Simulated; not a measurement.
Reactions of `[OH][Al]([OH])[SH]`.

Program: an electronic-structure code. Geometries: PBE0-D4/def2-TZVP. ΔE: electronic, gas phase. CCSD(T)/CBS adds triple-zeta CCSD(T) − MP2 to the extrapolated MP2 energy (def2 sets, frozen cores). Small cases extrapolate CCSD(T) itself. Functionals use def2-TZVPP. One conformer a species, not always the lowest.

```tsv
reaction	r2SCAN-D4 (kJ/mol)	PBE0-D4 (kJ/mol)	MP2/CBS(def2) (kJ/mol)	RPA@PBE/def2-TZVPP (kJ/mol)	CCSD(T)/CBS(def2) (kJ/mol)
`[OH][Al]([OH])[SH]` + H₂ → `[OH][AlH][OH]` + H₂S	96	89	98	80	92
`[OH][Al]([OH])[SH]` + H–F → `[OH][Al]([OH])[F]` + H₂S	-72	-63	-67	-76	-70
`[OH][Al]([OH])[SH]` + CH₃OH → `C[O][Al]([OH])[OH]` + H₂S	-20	-14	-20	-28	-21
`[OH][Al]([OH])[SH]` + `CF` → `[OH][Al]([SH])[CH2]F` + H₂O	160	150	163	158	158
```

Largest T1 diagnostic: 0.012, for `[OH][AlH][OH]`.

Extrapolated directly: `[OH][Al]([OH])[SH]` + H₂ → `[OH][AlH][OH]` + H₂S.

Wall times of runs on species here: PBE0-D4/def2-TZVP vibrational analysis (10 runs), 0.15 s to 1.9 min each. They ran on 2 to 4 threads of various Arm Neoverse and Intel Xeon processors (where recorded). Some shared hosts; development build.
